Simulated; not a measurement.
Values are calculated unless marked as measured or tabulated.
Species: Th2+. Configuration: [Rn] 5f1 6d1. Level of theory: scalar-relativistic Kohn-Sham, PBEsol, spin-polarised, spherical densities, point nucleus; open shells are filled with parallel spins first (spin-orbit coupling, left out, can overturn this in heavy ions) (a radial shooting solver on a logarithmic mesh with Libxc functionals).

Local quantities along the radius. ELF = 1/(1 + alpha^2) is the electron localisation function; alpha = (tau - tau_W)/tau_unif compares the Pauli kinetic energy density with that of the uniform gas (summed over spins); 4 pi r^2 rho is in e/bohr; -r V(r) is the screened charge that the Kohn-Sham potential of spin up presents (atomic units); r v_xc is r times the local exchange-correlation potential of spin up (hartree bohr). tau is taken from the large components.

| r (bohr) | ELF | alpha | 4 pi r^2 rho | -r V(r) | r v_xc |
|---|---|---|---|---|---|
| 0.0008884 | 1.000 | 0.02011 | 16.96 | 89.48 | -0.1351 |
| 0.001034 | 1.000 | 0.02137 | 20.77 | 89.39 | -0.1461 |
| 0.001214 | 0.999 | 0.02299 | 25.57 | 89.27 | -0.1597 |
| 0.001413 | 0.999 | 0.02489 | 30.99 | 89.14 | -0.1744 |
| 0.001645 | 0.999 | 0.02724 | 37.33 | 88.99 | -0.1911 |
| 0.001915 | 0.999 | 0.03019 | 44.66 | 88.82 | -0.2096 |
| 0.002247 | 0.999 | 0.03416 | 53.46 | 88.61 | -0.2312 |
| 0.002616 | 0.998 | 0.03907 | 62.81 | 88.37 | -0.2536 |
| 0.003046 | 0.998 | 0.04551 | 72.97 | 88.10 | -0.2777 |
| 0.003574 | 0.997 | 0.05468 | 84.28 | 87.77 | -0.3047 |
| 0.004161 | 0.996 | 0.06671 | 95.17 | 87.41 | -0.3316 |
| 0.004844 | 0.993 | 0.08359 | 105.7 | 87.00 | -0.3590 |
| 0.005684 | 0.988 | 0.1095 | 115.5 | 86.50 | -0.3880 |
| 0.006617 | 0.979 | 0.1462 | 122.9 | 85.96 | -0.4147 |
| 0.007703 | 0.961 | 0.2019 | 127.6 | 85.34 | -0.4396 |
| 0.008968 | 0.923 | 0.2880 | 129.2 | 84.63 | -0.4620 |
| 0.01052 | 0.844 | 0.4302 | 127.4 | 83.79 | -0.4818 |
| 0.01225 | 0.712 | 0.6354 | 123.1 | 82.89 | -0.4971 |
| 0.01426 | 0.545 | 0.9144 | 117.9 | 81.86 | -0.5098 |
| 0.01674 | 0.398 | 1.230 | 114.0 | 80.65 | -0.5239 |
| 0.01949 | 0.337 | 1.404 | 114.4 | 79.36 | -0.5454 |
| 0.02268 | 0.360 | 1.335 | 121.0 | 77.92 | -0.5851 |
| 0.02662 | 0.466 | 1.070 | 134.6 | 76.25 | -0.6496 |
| 0.03099 | 0.602 | 0.8125 | 151.5 | 74.48 | -0.7221 |
| 0.03608 | 0.706 | 0.6455 | 167.1 | 72.52 | -0.7916 |
| 0.042 | 0.744 | 0.5866 | 175.3 | 70.37 | -0.8476 |
| 0.04929 | 0.703 | 0.6496 | 172.0 | 67.89 | -0.8842 |
| 0.05738 | 0.577 | 0.8557 | 159.1 | 65.33 | -0.8968 |
| 0.0668 | 0.418 | 1.179 | 144.7 | 62.55 | -0.8990 |
| 0.07839 | 0.350 | 1.362 | 138.7 | 59.43 | -0.9252 |
| 0.09126 | 0.432 | 1.146 | 146.7 | 56.29 | -1.008 |
| 0.1062 | 0.594 | 0.8264 | 161.4 | 52.99 | -1.118 |
| 0.1247 | 0.701 | 0.6534 | 168.0 | 49.35 | -1.206 |
| 0.1451 | 0.676 | 0.6928 | 154.5 | 45.76 | -1.230 |
| 0.169 | 0.502 | 0.9960 | 127.3 | 42.07 | -1.194 |
| 0.1967 | 0.318 | 1.464 | 105.1 | 38.31 | -1.149 |
| 0.2308 | 0.356 | 1.345 | 102.8 | 34.38 | -1.224 |
| 0.2687 | 0.568 | 0.8724 | 114.4 | 30.69 | -1.367 |
| 0.3128 | 0.704 | 0.6478 | 119.1 | 27.10 | -1.474 |
| 0.3671 | 0.693 | 0.6652 | 103.1 | 23.55 | -1.483 |
| 0.4274 | 0.543 | 0.9182 | 75.37 | 20.47 | -1.391 |
| 0.4975 | 0.349 | 1.366 | 51.84 | 17.67 | -1.267 |
| 0.5839 | 0.347 | 1.371 | 40.18 | 15.05 | -1.239 |
| 0.6797 | 0.541 | 0.9205 | 36.57 | 12.86 | -1.305 |
| 0.7913 | 0.656 | 0.7236 | 32.24 | 10.87 | -1.337 |
| 0.9212 | 0.594 | 0.8261 | 24.99 | 9.116 | -1.297 |
| 1.081 | 0.427 | 1.158 | 17.25 | 7.529 | -1.204 |
| 1.258 | 0.351 | 1.359 | 12.37 | 6.291 | -1.140 |
| 1.465 | 0.442 | 1.123 | 9.729 | 5.314 | -1.138 |
| 1.719 | 0.610 | 0.7988 | 7.737 | 4.509 | -1.145 |
| 2.002 | 0.668 | 0.7058 | 5.706 | 3.918 | -1.116 |
| 2.33 | 0.588 | 0.8365 | 3.658 | 3.470 | -1.040 |
| 2.734 | 0.382 | 1.272 | 1.947 | 3.114 | -0.9102 |
| 3.183 | 0.182 | 2.123 | 0.9316 | 2.845 | -0.7541 |
| 3.706 | 0.072 | 3.584 | 0.4019 | 2.634 | -0.5968 |
| 4.314 | 0.028 | 5.873 | 0.1597 | 2.488 | -0.4744 |
| 5.063 | 0.010 | 10.08 | 0.05449 | 2.407 | -0.4027 |
| 5.894 | 0.003 | 18.87 | 0.01671 | 2.354 | -0.3531 |
| 6.861 | 0.001 | 42.55 | 0.004013 | 2.268 | -0.2681 |
| 8.052 | 0.000 | 128.7 | 0.0006309 | 2.162 | -0.1624 |

On this mesh the ELF has minima near r = 0.019, 0.078, 0.20, 0.58, 1.3 bohr, which separate the shells, and maxima near 0.042 (0.74), 0.12 (0.70), 0.31 (0.70), 0.79 (0.66), 2.0 (0.67).

The calculation behind this took 0.49 s on one thread (processor not recorded).
